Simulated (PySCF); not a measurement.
Unknown compound

An unknown has the formula C7H15P. Its calculated NMR data are:

¹H NMR (300 MHz, computed): δ 2.23 (m, 2H), 2.15 (m, 1H), 2.06 (m, 1H), 1.93 (m, 1H), 1.70 (m, 2H), 1.18 (m, 6H), -0.09 (m, 2H).

¹³C{¹H} NMR (computed): δ 38.5 (CH), 21.3 (CH2), 19.7 (CH2), 15.3 (CH3), -10.5 (CH2).

PySCF calculation with GFN2-xTB geometry and PBE0/pcSseg-1 with gauge-including orbitals; averaged over atoms made equivalent by symmetry, fast rotation or ring inversion, a single conformation, relativity neglected, no solvent.

Chemical shifts δ = σref − σ; ¹H, ¹³C against TMS, all at this level.

Choose the structure that fits.
A. C=P(C)(C)C1CCC1
B. CCP(CC)C1CC1
C. CCCP1CC(C)C1

Results:

A. 

5 carbon signals for 7 carbons: some carbons are equivalent by symmetry or fast rotation. Carbon types of the structure: 1 × CH, 4 × CH2, 2 × CH3, which accounts for all hydrogens. δC 21.3, 19.7: sp3 CH2 in a ring; aliphatic region, no heteroatom directly attached. δC -10.5: carbon double-bonded to a heavier main-group atom. δH 2.23, 2.06, 1.93, 1.70: hydrogen on an sp3 CH2 in a ring. δH 2.15: hydrogen on an sp3 CH bonded to P. δH -0.09: hydrogen on a carbon double-bonded to a heavier main-group atom.

The others: CCP(CC)C1CC1 would give 4 carbon signals, not 5; CCCP1CC(C)C1 would give 6 carbon signals, not 5.

Splittings by ³¹P in the carbon and heteronuclear signals aren't shown, as no couplings were computed. Shifts are as computed. Against solution values, carbons near 30 ppm lie about +3 ppm off and those near 130 ppm about +5 ppm. Of 1211 compounds with measured shifts, 218 miss one by over three times the rms of a fit or turn the order of signals round; such compounds aren't used in these exercises. Multiplicities follow the n + 1 count of equivalent neighbours, as no J values were calculated; m marks all less simple cases, F and P coupling included.

Run times: 3 timed runs behind this (PBE0/pcSseg-1 NMR shielding; inputs of 23 atoms) took 38 s to 1.8 min of wall time each, on one thread of Arm Neoverse V1 or Intel Xeon 6975P-C (where recorded). Some hosts were shared with other jobs, which can slow a run.
